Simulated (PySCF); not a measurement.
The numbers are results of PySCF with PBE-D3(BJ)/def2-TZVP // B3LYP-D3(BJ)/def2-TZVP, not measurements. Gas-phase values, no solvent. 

Reference species (SMILES): `C1(C)C=CC=1` (neutral, multiplicity 1).

```
Quantity         Result
-------------  --------
dipole moment    0.56 D
LUMO           -2.31 eV
```

Changed species: `C1=CCC=C1`.

Q: Predict the effect on the dipole moment and LUMO.

A: the dipole moment drops by 0.05 D, to 0.51 D; the LUMO goes up by 0.87 eV, to -1.44 eV.
